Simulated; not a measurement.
All-electron atom: Ds I in [Rn] 5f14 6d9 7s1 (a chosen configuration; the ground configuration is not known).

Method: Dirac Kohn-Sham, BLYP, spin-unpolarised, spherical densities, finite nucleus; open shells are shared between the two j in proportion to 2j + 1; Fermi nuclear charge, rms radius 6.05 fm (estimated from 0.836 A^(1/3) + 0.57 fm); computed with a radial shooting solver on a logarithmic mesh with Libxc functionals.

Energy parts (eV):
| part | energy |
|---|---|
| total | -1226243.98 |
| kinetic | 1715191.28 |
| electron-nucleus | -3363487.28 |
| Hartree | 440537.49 |
| exchange-correlation | -18485.47 |

Orbitals (lengths in bohr, moments of r in powers of bohr; r(max) is where P^2 peaks):
orbital  occ.  eigenvalue (eV)       <r^4>    r(max)      <r>  small-component weight
1s1/2       2        -182204.0   7.020e-08  0.005544  0.01017                1.96e-01
2s1/2       2        -36682.11   8.526e-06   0.03588  0.04172                4.83e-02
2p1/2       2        -35726.10   4.480e-06   0.02367  0.03253                4.89e-02
2p3/2       4        -25939.68  0.00001274   0.03533  0.04556                3.74e-02
3s1/2       2        -9768.499   0.0003064    0.1030   0.1103                1.69e-02
3p1/2       2        -9298.812   0.0002477   0.09383   0.1021                1.70e-02
3p3/2       4        -6943.352   0.0005258    0.1165   0.1253                1.36e-02
3d3/2       4        -6201.597   0.0003175   0.08816   0.1069                1.35e-02
3d5/2       6        -5789.657   0.0003852   0.09374   0.1133                1.28e-02
4s1/2       2        -2752.730    0.005782    0.2282   0.2368                6.56e-03
4p1/2       2        -2523.578    0.005585    0.2225   0.2324                6.49e-03
4p3/2       4        -1857.803     0.01069    0.2640   0.2750                5.17e-03
4d3/2       4        -1499.280     0.01020    0.2501   0.2666                4.94e-03
4d5/2       6        -1389.624     0.01195    0.2609   0.2781                4.67e-03
4f5/2       6        -918.4707    0.009957    0.2138   0.2577                4.31e-03
4f7/2       8        -886.4676     0.01072    0.2184   0.2631                4.20e-03
5s1/2       2        -694.1276     0.08543    0.4560   0.4706                2.45e-03
5p1/2       2        -592.7632     0.09390    0.4607   0.4790                2.35e-03
5p3/2       4        -405.1822      0.1798    0.5397   0.5640                1.81e-03
5d3/2       4        -257.1117      0.2442    0.5597   0.5996                1.57e-03
5d5/2       6        -230.2750      0.2898    0.5824   0.6257                1.46e-03
5f5/2       6         -57.7090      0.7246    0.6348   0.7450                1.02e-03
5f7/2       8         -52.3505      0.8077    0.6479   0.7637                9.82e-04
6s1/2       2        -116.9636       1.607    0.9142   0.9783                6.96e-04
6p1/2       2         -81.7393       2.225    0.9642    1.052                6.02e-04
6p3/2       4         -45.2103       5.331     1.164    1.298                3.98e-04
6d3/2     3.6          -7.1847       30.77     1.443    1.842                1.98e-04
6d5/2     5.4          -4.7801       51.19     1.543    2.040                1.63e-04
7s1/2       1          -7.9529       106.9     2.231    2.669                8.77e-05

The highest occupied level is 6d5/2 at -4.780 eV. Summed over all electrons, <r^2> = 80.68 bohr^2, which gives a Langevin (diamagnetic) susceptibility term of -63.9 x 10^-6 cm^3/mol. The density falls to 0.001 e/bohr^3 at r = 4.48 bohr. The electron density at the nucleus is 2.918e+07 e/bohr^3.

The calculation behind this took 0.23 s on one thread (processor not recorded).
